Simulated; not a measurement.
Results of a calculation; reference values are marked as such.
The actinium ion Ac4+, 85 electrons, occupied as [Hg] 6p5. Level of theory: scalar-relativistic Kohn-Sham, SCAN, spin-polarised, spherical densities, finite nucleus; open shells are filled with parallel spins first (spin-orbit coupling, left out, can overturn this in heavy ions); meta-GGA in the generalised Kohn-Sham scheme; Fermi nuclear charge, rms radius 5.6697 fm (a radial shooting solver on a logarithmic mesh with Libxc functionals).

Local quantities along the radius. ELF = 1/(1 + alpha^2) is the electron localisation function; alpha = (tau - tau_W)/tau_unif compares the Pauli kinetic energy density with that of the uniform gas (summed over spins). tau is taken from the large components.

```
   r/bohr * ELF (the largest magnitude, 1, reaches the edge; | marks zero)
 0.001011 |                                                      *
  0.00136 |                                                      *
 0.001828 |                                                      *
 0.002439 |                                                      *
 0.003279 |                                                      *
 0.004408 |                                                      *
 0.005926 |                                                     *
 0.007904 |                                                    *
  0.01063 |                                              *
  0.01429 |                              *
  0.01906 |                  *
  0.02562 |                      *
  0.03445 |                                    *
  0.04594 |                                        *
  0.06177 |                           *
  0.08305 |                   *
   0.1117 |                                  *
   0.1489 |                                    *
   0.2002 |                *
   0.2692 |                             *
    0.359 |                                      *
   0.4827 |                     *
    0.649 |                       *
   0.8656 |                                   *
    1.164 |                     *
    1.565 |                          *
    2.104 |                                        *
    2.806 |                          *
    3.772 |  *
    5.072 *
```

On this mesh the ELF has minima near r = 0.019, 0.083, 0.20, 0.56, 1.4 bohr, which separate the shells, and maxima near 0.046 (0.74), 0.13 (0.71), 0.36 (0.71), 0.87 (0.66), 2.1 (0.74).

Time and hardware: the calculation behind this took 0.53 s on one thread of Arm Neoverse N1. The host was shared with other jobs, which can slow a run.
